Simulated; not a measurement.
**Nudged elastic band run: Cl$_{2}$H$_{7}$NOSi$_{2}$**

Input file:

```yaml
crystal:
  periodic: [false, false, false]
  atoms:
    - { symbol: Si, position_ang: [-0.226731, 0.300926, -0.03072] }
    - { symbol: O, position_ang: [-0.564381, 0.194088, 1.540208] }
    - { symbol: Si, position_ang: [-1.469451, -0.010702, 2.908434] }
    - { symbol: H, position_ang: [-2.696342, -0.767866, 2.587148] }
    - { symbol: H, position_ang: [-0.662339, -0.756919, 3.893311] }
    - { symbol: H, position_ang: [-1.828672, 1.312865, 3.454375] }
    - { symbol: "N", position_ang: [1.409653, 0.651172, -0.243288] }
    - { symbol: H, position_ang: [2.106011, 0.25642, 0.358435] }
    - { symbol: H, position_ang: [1.782636, 0.966684, -1.116335] }
    - { symbol: Cl, position_ang: [-1.342571, 1.773664, -0.93289] }
    - { symbol: Cl, position_ang: [-0.820381, -1.480037, -0.905132] }
    - { symbol: H, position_ang: [1.349481, -3.428481, 0.663458] }
    - { symbol: H, position_ang: [1.870089, -3.733113, 1.105596] }
basis:
  gaussian: { orbitals: def2-SVP }
hamiltonian:
  xc: hf
neb:
  order_check: false
  images: 9
  f_tol: 0.03
  max_iterations: 60
  final_atoms:
    - { symbol: Si, position_ang: [0.13447778, -0.60744839, -1.00679942] }
    - { symbol: O, position_ang: [0.17997001, -0.90381844, 2.36937588] }
    - { symbol: Si, position_ang: [-1.07340076, -0.26653136, 3.26470071] }
    - { symbol: H, position_ang: [-2.34379988, -0.96091326, 2.96721777] }
    - { symbol: H, position_ang: [-0.78557359, -0.42120588, 4.7101644] }
    - { symbol: H, position_ang: [-1.15840529, 1.16094151, 2.91548078] }
    - { symbol: "N", position_ang: [1.42478183, 0.177048, -0.24506316] }
    - { symbol: H, position_ang: [1.87667912, 0.96691069, -0.66296311] }
    - { symbol: H, position_ang: [1.47387175, 0.17044884, 0.75683238] }
    - { symbol: Cl, position_ang: [-1.72956552, 0.23362615, -0.61948769] }
    - { symbol: Cl, position_ang: [0.4441329, -0.45233999, -3.04374667] }
    - { symbol: H, position_ang: [0.02201753, -2.01829891, -0.64256654] }
    - { symbol: H, position_ang: [0.44181613, -1.79971798, 2.51945467] }
  initial_path:
    images:
      - { positions_ang: [[-0.226731, 0.300926, -0.03072], [-0.564381, 0.194088, 1.540208], [-1.469451, -0.010702, 2.908434], [-2.696342, -0.767866, 2.587148], [-0.662339, -0.756919, 3.893311], [-1.828672, 1.312865, 3.454375], [1.409653, 0.651172, -0.243288], [2.106011, 0.25642, 0.358435], [1.782636, 0.966684, -1.116335], [-1.342571, 1.773664, -0.93289], [-0.820381, -1.480037, -0.905132], [1.349481, -3.428481, 0.663458], [1.870089, -3.733113, 1.105596]] }
      - { positions_ang: [[-0.1829627, 0.23516572, -0.02659539], [-0.45656004, 0.16208373, 1.63594306], [-1.44121712, -0.08913033, 2.92377523], [-2.59848616, -0.87445521, 2.51800639], [-0.69810255, -0.82177537, 3.95119137], [-1.8770675, 1.20894968, 3.43793566], [1.47007353, 0.52738925, -0.31535068], [2.1353691, 0.031728, 0.1362877], [1.86052027, 0.96666186, -1.05316138], [-1.29068521, 1.74692868, -0.90228903], [-0.84125052, -1.55021809, -0.85861855], [1.22189924, -3.04580651, 0.65011649], [1.60547166, -3.21882042, 1.18535914]] }
      - { positions_ang: [[-0.13919439, 0.16940543, -0.02247078], [-0.34873909, 0.13007947, 1.73167812], [-1.41298323, -0.16755866, 2.93911647], [-2.50063032, -0.98104441, 2.44886477], [-0.7338661, -0.88663174, 4.00907175], [-1.925463, 1.10503436, 3.42149632], [1.53049405, 0.40360651, -0.38741336], [2.1647272, -0.192964, -0.0858596], [1.93840454, 0.96663972, -0.98998777], [-1.23879943, 1.72019336, -0.87168806], [-0.86212005, -1.62039918, -0.81210511], [1.09431749, -2.66313201, 0.63677498], [1.34085432, -2.70452785, 1.26512227]] }
      - { positions_ang: [[-0.09542609, 0.10364515, -0.01834618], [-0.24091813, 0.0980752, 1.82741318], [-1.38474935, -0.24598699, 2.9544577], [-2.40277448, -1.08763362, 2.37972316], [-0.76962965, -0.9514881, 4.06695212], [-1.9738585, 1.00111905, 3.40505698], [1.59091458, 0.27982376, -0.45947604], [2.1940853, -0.417656, -0.3080069], [2.01628882, 0.96661758, -0.92681415], [-1.18691364, 1.69345804, -0.84108709], [-0.88298957, -1.69058027, -0.76559166], [0.96673573, -2.28045752, 0.62343347], [1.07623699, -2.19023527, 1.34488541]] }
      - { positions_ang: [[-0.05165779, 0.03788487, -0.01422157], [-0.13309718, 0.06607094, 1.92314824], [-1.35651547, -0.32441532, 2.96979893], [-2.30491864, -1.19422283, 2.31058154], [-0.8053932, -1.01634447, 4.1248325], [-2.022254, 0.89720373, 3.38861764], [1.65133511, 0.15604101, -0.53153871], [2.2234434, -0.642348, -0.53015419], [2.09417309, 0.96659543, -0.86364054], [-1.13502786, 1.66672272, -0.81048612], [-0.9038591, -1.76076136, -0.71907822], [0.83915398, -1.89778302, 0.61009196], [0.81161965, -1.6759427, 1.42464854]] }
      - { positions_ang: [[-0.00788948, -0.02787541, -0.01009696], [-0.02527622, 0.03406667, 2.0188833], [-1.32828159, -0.40284365, 2.98514017], [-2.2070628, -1.30081204, 2.24143993], [-0.84115675, -1.08120084, 4.18271287], [-2.07064949, 0.79328841, 3.3721783], [1.71175564, 0.03225827, -0.60360139], [2.2528015, -0.86704, -0.75230149], [2.17205736, 0.96657329, -0.80046692], [-1.08314207, 1.63998739, -0.77988515], [-0.92472862, -1.83094245, -0.67256477], [0.71157222, -1.51510853, 0.59675045], [0.54700231, -1.16165012, 1.50441168]] }
      - { positions_ang: [[0.02058397, -0.14379001, -0.20943745], [0.01577302, -0.15351035, 2.08898181], [-1.27730542, -0.37558119, 3.04105228], [-2.23441021, -1.23283228, 2.38659549], [-0.83004012, -0.94920185, 4.28820318], [-1.88820065, 0.86681903, 3.2808388], [1.65436087, 0.06121621, -0.53189375], [2.17757702, -0.50024987, -0.73443382], [2.03242024, 0.8073484, -0.48900706], [-1.21242676, 1.35871515, -0.74780566], [-0.65095632, -1.55522196, -1.14680115], [0.57366128, -1.61574661, 0.34888705], [0.52596507, -1.28926369, 1.70742028]] }
      - { positions_ang: [[0.04905742, -0.2597046, -0.40877794], [0.05682227, -0.34108737, 2.15908033], [-1.22632926, -0.34831873, 3.09696439], [-2.26175763, -1.16485252, 2.53175106], [-0.81892348, -0.81720286, 4.39369349], [-1.70575181, 0.94034965, 3.18949929], [1.59696611, 0.09017416, -0.4601861], [2.10235255, -0.13345973, -0.71656614], [1.89278312, 0.64812351, -0.1775472], [-1.34171145, 1.0774429, -0.71572617], [-0.37718401, -1.27950146, -1.62103753], [0.43575034, -1.71638468, 0.10102365], [0.50492784, -1.41687726, 1.91042888]] }
      - { positions_ang: [[0.07753087, -0.3756192, -0.60811844], [0.09787152, -0.52866439, 2.22917885], [-1.17535309, -0.32105627, 3.15287649], [-2.28910505, -1.09687277, 2.67690663], [-0.80780685, -0.68520386, 4.49918379], [-1.52330297, 1.01388027, 3.09815979], [1.53957135, 0.11913211, -0.38847846], [2.02712807, 0.23333041, -0.69869846], [1.753146, 0.48889862, 0.13391266], [-1.47099614, 0.79617065, -0.68364667], [-0.10341171, -1.00378097, -2.09527391], [0.29783941, -1.81702276, -0.14683974], [0.4838906, -1.54449084, 2.11343747]] }
      - { positions_ang: [[0.10600432, -0.49153379, -0.80745893], [0.13892076, -0.71624141, 2.29927736], [-1.12437693, -0.29379381, 3.2087886], [-2.31645247, -1.02889301, 2.8220622], [-0.79669022, -0.55320487, 4.6046741], [-1.34085413, 1.08741089, 3.00682028], [1.48217659, 0.14809005, -0.31677081], [1.9519036, 0.60012055, -0.68083079], [1.61350887, 0.32967373, 0.44537252], [-1.60028083, 0.5148984, -0.65156718], [0.1703606, -0.72806048, -2.56951029], [0.15992847, -1.91766083, -0.39470314], [0.46285336, -1.67210441, 2.31644607]] }
      - { positions_ang: [[0.13447778, -0.60744839, -1.00679942], [0.17997001, -0.90381844, 2.36937588], [-1.07340076, -0.26653136, 3.26470071], [-2.34379988, -0.96091326, 2.96721777], [-0.78557359, -0.42120588, 4.7101644], [-1.15840529, 1.16094151, 2.91548078], [1.42478183, 0.177048, -0.24506316], [1.87667912, 0.96691069, -0.66296311], [1.47387175, 0.17044884, 0.75683238], [-1.72956552, 0.23362615, -0.61948769], [0.4441329, -0.45233999, -3.04374667], [0.02201753, -2.01829891, -0.64256654], [0.44181613, -1.79971798, 2.51945467]] }
```

Launched with:

```bash
$ dft run input.yaml --threads 4 --pin off --max-ram 5120MiB --backend cpu --events-out ev --progress --plain --runs-dir out
```

Output, in part (warnings, iteration lines, the closing report on the highest movable image, with atoms numbered from 0):

```
NEB end point (image 0): max|allowed force component| = 2.367e-2 eV/Å (the criterion of neb.relax_end_points is 1.000e-2)
NEB end point (image 10): max|allowed force component| = 2.529e-2 eV/Å (the criterion of neb.relax_end_points is 1.000e-2)
NEB iter   1: max|band force component| = 8.403e1 eV/Å  barrier→ = 26.8607 eV  barrier← = 26.0655 eV  Δτ_max = 0.2000 Å  (391 SCF iters)
NEB iter   2: max|band force component| = 1.199e1 eV/Å  barrier→ = 7.1067 eV  barrier← = 6.3115 eV  Δτ_max = 0.2000 Å  (306 SCF iters)
NEB iter   3: max|band force component| = 6.648e0 eV/Å  barrier→ = 3.4866 eV  barrier← = 2.6913 eV  Δτ_max = 0.2000 Å  (291 SCF iters)
NEB iter   4: max|band force component| = 1.275e1 eV/Å  barrier→ = 3.9885 eV  barrier← = 3.1932 eV  Δτ_max = 0.0993 Å  (295 SCF iters)
NEB iter   5: max|band force component| = 2.121e0 eV/Å  barrier→ = 2.8265 eV  barrier← = 2.0313 eV  Δτ_max = 0.2000 Å  (297 SCF iters)
NEB iter   6: max|band force component| = 1.422e0 eV/Å  barrier→ = 2.9791 eV  barrier← = 2.1838 eV  Δτ_max = 0.1986 Å  (297 SCF iters)
NEB iter   7: max|band force component| = 1.397e0 eV/Å  barrier→ = 3.9368 eV  barrier← = 3.1415 eV  Δτ_max = 0.2000 Å  (296 SCF iters)
NEB iter   8: max|band force component| = 3.144e0 eV/Å  barrier→ = 3.9839 eV  barrier← = 3.1887 eV  Δτ_max = 0.1002 Å  (300 SCF iters)
NEB iter   9: max|band force component| = 2.146e0 eV/Å  barrier→ = 3.3275 eV  barrier← = 2.5323 eV  Δτ_max = 0.1014 Å  (284 SCF iters)
NEB iter  10: max|band force component| = 2.906e0 eV/Å  barrier→ = 2.9048 eV  barrier← = 2.1096 eV  Δτ_max = 0.0502 Å  (292 SCF iters)
NEB iter  11: max|band force component| = 1.640e0 eV/Å  barrier→ = 2.7512 eV  barrier← = 1.9559 eV  Δτ_max = 0.1009 Å  (288 SCF iters)
NEB iter  12: max|band force component| = 9.881e-1 eV/Å  barrier→ = 2.3845 eV  barrier← = 1.5892 eV  Δτ_max = 0.1957 Å  (286 SCF iters)
NEB iter  13: max|band force component| = 1.175e0 eV/Å  barrier→ = 2.1470 eV  barrier← = 1.3517 eV  Δτ_max = 0.1047 Å  (283 SCF iters)
NEB iter  14: max|band force component| = 6.845e-1 eV/Å  barrier→ = 2.2793 eV  barrier← = 1.4840 eV  Δτ_max = 0.1003 Å  (271 SCF iters)
NEB iter  15: max|band force component| = 1.446e0 eV/Å  barrier→ = 2.5349 eV  barrier← = 1.7397 eV  CI = image 4  Δτ_max = 0.1000 Å  (276 SCF iters)
NEB iter  16: max|band force component| = 1.580e0 eV/Å  barrier→ = 2.4659 eV  barrier← = 1.6706 eV  CI = image 4  Δτ_max = 0.1912 Å  (277 SCF iters)
NEB iter  17: max|band force component| = 1.626e0 eV/Å  barrier→ = 2.6507 eV  barrier← = 1.8555 eV  CI = image 4  Δτ_max = 0.2000 Å  (277 SCF iters)
NEB iter  18: max|band force component| = 2.157e0 eV/Å  barrier→ = 3.0174 eV  barrier← = 2.2222 eV  CI = image 4  Δτ_max = 0.1946 Å  (288 SCF iters)
NEB iter  19: max|band force component| = 2.538e0 eV/Å  barrier→ = 3.4104 eV  barrier← = 2.6152 eV  CI = image 4  Δτ_max = 0.1180 Å  (293 SCF iters)
NEB iter  20: max|band force component| = 1.909e0 eV/Å  barrier→ = 2.9738 eV  barrier← = 2.1785 eV  CI = image 4  Δτ_max = 0.1504 Å  (283 SCF iters)
NEB iter  21: max|band force component| = 9.598e-1 eV/Å  barrier→ = 2.9516 eV  barrier← = 2.1563 eV  CI = image 4  Δτ_max = 0.1059 Å  (283 SCF iters)
NEB iter  22: max|band force component| = 9.088e-1 eV/Å  barrier→ = 2.8913 eV  barrier← = 2.0961 eV  CI = image 4  Δτ_max = 0.0922 Å  (278 SCF iters)
NEB iter  23: max|band force component| = 4.802e-1 eV/Å  barrier→ = 2.8875 eV  barrier← = 2.0922 eV  CI = image 4  Δτ_max = 0.1021 Å  (293 SCF iters)
NEB iter  24: max|band force component| = 1.513e-1 eV/Å  barrier→ = 2.8787 eV  barrier← = 2.0834 eV  CI = image 4  Δτ_max = 0.1039 Å  (285 SCF iters)
NEB iter  25: max|band force component| = 2.137e-1 eV/Å  barrier→ = 2.8758 eV  barrier← = 2.0805 eV  CI = image 4  Δτ_max = 0.0518 Å  (262 SCF iters)
NEB iter  26: max|band force component| = 1.687e-1 eV/Å  barrier→ = 2.8740 eV  barrier← = 2.0788 eV  CI = image 4  Δτ_max = 0.0515 Å  (279 SCF iters)
NEB iter  27: max|band force component| = 1.389e-1 eV/Å  barrier→ = 2.8722 eV  barrier← = 2.0769 eV  CI = image 4  Δτ_max = 0.0512 Å  (287 SCF iters)
NEB iter  28: max|band force component| = 9.388e-2 eV/Å  barrier→ = 2.8711 eV  barrier← = 2.0758 eV  CI = image 4  Δτ_max = 0.0436 Å  (278 SCF iters)
NEB iter  29: max|band force component| = 1.163e-1 eV/Å  barrier→ = 2.8702 eV  barrier← = 2.0750 eV  CI = image 4  Δτ_max = 0.0219 Å  (285 SCF iters)
NEB iter  30: max|band force component| = 7.729e-2 eV/Å  barrier→ = 2.8700 eV  barrier← = 2.0747 eV  CI = image 4  Δτ_max = 0.0219 Å  (258 SCF iters)
NEB iter  31: max|band force component| = 8.140e-2 eV/Å  barrier→ = 2.8698 eV  barrier← = 2.0746 eV  CI = image 4  Δτ_max = 0.0109 Å  (250 SCF iters)
NEB iter  32: max|band force component| = 4.585e-2 eV/Å  barrier→ = 2.8697 eV  barrier← = 2.0745 eV  CI = image 4  Δτ_max = 0.0110 Å  (232 SCF iters)
NEB iter  33: max|band force component| = 3.427e-2 eV/Å  barrier→ = 2.8697 eV  barrier← = 2.0744 eV  CI = image 4  Δτ_max = 0.0109 Å  (237 SCF iters)
NEB iter  34: max|band force component| = 6.035e-2 eV/Å  barrier→ = 2.8697 eV  barrier← = 2.0744 eV  CI = image 4  Δτ_max = 0.0055 Å  (233 SCF iters)
NEB iter  35: max|band force component| = 3.767e-2 eV/Å  barrier→ = 2.8696 eV  barrier← = 2.0744 eV  CI = image 4  Δτ_max = 0.0055 Å  (231 SCF iters)
NEB iter  36: max|band force component| = 2.480e-2 eV/Å  barrier→ = 2.8696 eV  barrier← = 2.0743 eV  CI = image 4  Δτ_max = 0.0000 Å  (552 SCF iters)
Total energy: -44348.53498301 eV, -1629.7786001089 hartree
Atom 0 at     0.169453    -0.523062     0.009155 Å, force     0.002435    -0.002903    -0.000341 eV/Å
Atom 1 at    -0.286402    -0.776340     1.709245 Å, force    -0.003203     0.000025    -0.000550 eV/Å
Atom 2 at    -1.379089    -0.258280     2.913286 Å, force     0.001935     0.000656     0.000203 eV/Å
Atom 3 at    -2.751031    -0.444010     2.422549 Å, force    -0.000579    -0.000413     0.000255 eV/Å
Atom 4 at    -1.106316    -1.134862     4.066418 Å, force     0.000698     0.000213     0.000368 eV/Å
Atom 5 at    -1.092344     1.144349     3.245320 Å, force    -0.000300    -0.000013    -0.000530 eV/Å
Atom 6 at     1.573119     0.304012    -0.439415 Å, force     0.001139     0.002064    -0.000882 eV/Å
Atom 7 at     2.467655    -0.140020    -0.483924 Å, force    -0.000694    -0.001061     0.000690 eV/Å
Atom 8 at     1.535491     1.198332    -0.886438 Å, force    -0.000905    -0.000096     0.000330 eV/Å
Atom 9 at    -1.193325     1.110181    -0.226566 Å, force    -0.001342     0.001996    -0.000002 eV/Å
Atom 10 at    -0.766985    -1.913441    -1.212794 Å, force     0.001076     0.000649    -0.000204 eV/Å
Atom 11 at     1.177040    -1.768058     0.650160 Å, force    -0.000544    -0.000512    -0.000452 eV/Å
Atom 12 at     0.559737    -1.520102     1.515605 Å, force     0.000285    -0.000605     0.001116 eV/Å
Dipole moment:     0.374939     0.024730     0.634659 e Å
```

It converged. Neighbouring images differ by up to 2.5 eV, so the band resolves the path poorly. A vibrational analysis at the climbing image gives one clearly imaginary mode, 1798i cm⁻¹: a first-order saddle point. The orbitals stay closed-shell, which can raise the energy where a bond breaks towards radicals; this wasn't checked here.

Final band (atoms are numbered from 1 in the order of the input):

| image | path coordinate (Å) | energy (kJ/mol) | Si1–O2 (Å) | H12–H13 (Å) | Si1–H12 (Å) |
| --- | --- | --- | --- | --- | --- |
| 0 | 0.00 | 0.0 | 1.61 | 0.75 | 4.11 |
| 1 | 1.16 | 0.5 | 1.61 | 0.75 | 3.74 |
| 2 | 2.32 | 3.2 | 1.61 | 0.75 | 3.60 |
| 3 | 3.49 | 36.0 | 1.62 | 0.74 | 2.69 |
| 4 | 4.65 | 276.9 | 1.78 | 1.09 | 1.73 |
| 5 | 5.93 | 166.8 | 2.45 | 1.97 | 1.47 |
| 6 | 7.21 | 103.5 | 3.24 | 2.33 | 1.45 |
| 7 | 8.49 | 92.3 | 3.73 | 3.00 | 1.46 |
| 8 | 9.77 | 90.4 | 3.62 | 2.91 | 1.46 |
| 9 | 11.05 | 79.9 | 3.33 | 2.88 | 1.46 |
| 10 | 12.33 | 76.7 | 3.39 | 3.20 | 1.46 |

The run took 7.6 min on 4 threads of Arm Neoverse V1, on a shared host, peak memory 0.35 GiB.
